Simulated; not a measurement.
`C[Se]B(F)F` + `CCC` → `CC(C)B(F)F` + `C[SeH]` at 600 K and 1 bar (formal exchange of groups at a B–Se bond).

Isolated molecules relaxed with PBE0-D4/def2-TZVP; ΔE leaves out vibrations. CCSD(T)/CBS adds triple-zeta CCSD(T) − MP2 to the extrapolated MP2 energy (def2 sets, frozen cores). For Se outer-core shells are correlated without core-valence functions, which leaves a few kJ/mol of doubt a bond. Scalar relativity is left out up to krypton. One conformer a species, not always the lowest.

```json
{"species": "`C[Se]B(F)F`", "CCSD(T)/CBS energy (Eh)": "-2665.08866", "H − E (kJ/mol)": "177.8", "S (J/(mol·K))": "421.1"}
{"species": "`CCC`", "CCSD(T)/CBS energy (Eh)": "-118.98051", "H − E (kJ/mol)": "315.9", "S (J/(mol·K))": "335.6"}
{"species": "`CC(C)B(F)F`", "CCSD(T)/CBS energy (Eh)": "-342.89198", "H − E (kJ/mol)": "337.2", "S (J/(mol·K))": "456.6"}
{"species": "`C[SeH]`", "CCSD(T)/CBS energy (Eh)": "-2441.15625", "H − E (kJ/mol)": "149.5", "S (J/(mol·K))": "312.9"}
```

H − E and S are ideal-gas, rigid-rotor, harmonic terms from PBE0-D4/def2-TZVP, for one conformer and one mirror image of each species. 1 Eh = 2625.50 kJ/mol, R = 8.31446 J/(mol·K).

Problem. By hand: ΔE, ΔH, ΔS and ΔG.

Solution. ΔE = (-342.89198) + (-2441.15625) − (-2665.08866) − (-118.98051) = 0.02094 Eh = 55.0 kJ/mol. Δ(H − E) = 337.2 + 149.5 − 177.8 − 315.9 = -7.0, so ΔH = 48.0 kJ/mol. ΔS = 456.6 + 312.9 − 421.1 − 335.6 = 12.8 J/(mol·K). ΔG = 48.0 − 600 × (12.8)/1000 = 40.3 kJ/mol.

Problem. By hand: the equilibrium constant, and the temperature at which ΔG would vanish if ΔH and ΔS stayed fixed.

Solution. log₁₀ K = −ΔG/(RT ln 10) = -3.5. ΔG = 0 at ΔH/ΔS = 3750 K, far beyond where these terms or the molecules hold.

The number of gas molecules stays the same, so ΔS is small and ΔH decides. A doubt of 5 kJ/mol in ΔE shifts log₁₀ K by 0.4 here. Other conformers and mirror images would add mixing entropy, several J/(mol·K) or more a flexible species. Modes under 60 cm⁻¹, often nearly free rotors, make the harmonic entropy too high. These are equilibria of isolated gas molecules and say nothing of rates. Largest T1 diagnostic: 0.011 (customary marks: 0.02 for closed shells, 0.045 for open ones).

Wall-clock times of runs on species here (6 to 13 atoms): PBE0-D4/def2-TZVP relaxation (4 runs), 9.5 s to 2 min each; PBE0-D4/def2-TZVP vibrational analysis (4 runs), 43 s to 2.8 min each. They ran on 2 to 4 threads of Arm Neoverse V1 or Arm Neoverse V2 (where recorded). Some hosts were shared with other jobs. The program was a development build.
